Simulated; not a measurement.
Reactions of GaH₇Si₂, SMILES `[SiH3][SiH2][GaH2]`.

Computed with an electronic-structure code on PBE0-D4/def2-TZVP structures; ΔE is electronic, products minus reactants. CCSD(T)/CBS adds triple-zeta CCSD(T) − MP2 to the extrapolated MP2 energy (def2 sets, frozen cores). This one scheme is used for every species. Open shells (•) are unrestricted, without spin–orbit coupling. For Br, Ga outer-core shells are correlated without core-valence functions, which leaves a few kJ/mol of doubt a bond. Scalar relativity is left out up to krypton. Each species was taken in one conformer, which may not be the lowest. Close contacts that the SMILES don't draw, and that count in the energies: Ga···S 2.53 Å in `S[PH][GaH2]`.

```tsv
reaction	CCSD/CBS(def2) (kJ/mol)
`[SiH3][SiH2][GaH2]` + H₂S → `S[SiH2][GaH2]` + SiH₄	-44
`[SiH3][SiH2][GaH2]` + `[OH][Ga]([OH])[Br]` → `[OH][Ga]([Br])[O][SiH3]` + `[SiH3][GaH2]`	-91
`[SiH3][SiH2][GaH2]` + NH₃ → `N[SiH2][GaH2]` + SiH₄	-26
`[SiH3][SiH2][GaH2]` + `OPS` → `S[PH][GaH2]` + `O[SiH2][SiH3]`	-103
`[SiH3][SiH2][GaH2]` + `O=C(O)O` → `O=C(O)O[SiH2][SiH3]` + `[GaH3]`	-51
`[SiH3][SiH2][GaH2]` + `BN[SiH2]Cl` → `BN([SiH2][SiH3])[SiH2]Cl` + `[GaH3]`	-9
`[SiH3][SiH2][GaH2]` + `CCO` → `CC[O][GaH2]` + `[SiH3][SiH3]`	-39
`[SiH3][SiH2][GaH2]` → `[GaH2]`• + `[SiH2][SiH3]`•	302
`[SiH3][SiH2][GaH2]` + `OCO[SiH2]F` → `F[SiH2]O[SiH2][SiH3]` + `O[CH2][GaH2]`	-93
`[SiH3][SiH2][GaH2]` + `OBF` → `FBO[SiH2][SiH3]` + `[GaH3]`	-52
```

(1) Give the CCSD(T)/CBS values in the same order. (Best estimate.)

Largest T1 diagnostic: 0.015, for `[SiH2][SiH3]`•.

Answers

(1) Computed: -44, -87, -23, -106, -49, -9, -40, 310, -89, -49 kJ/mol.

Wall-clock times of runs on species here (3 to 15 atoms): PBE0-D4/def2-TZVP relaxation (27 runs), 0.6 to 71 s each on 2 to 4 threads, plus one NVIDIA H100 GPU for 3 of the runs; PBE0-D4/def2-TZVP vibrational analysis (21 runs), 2.9 s to 3.1 min each on 2 to 4 threads, plus one NVIDIA H100 GPU for one of the runs. They ran on various AMD EPYC, Arm Neoverse and Intel Xeon processors (where recorded). Some hosts and some GPUs were shared with other jobs. The program was a development build.
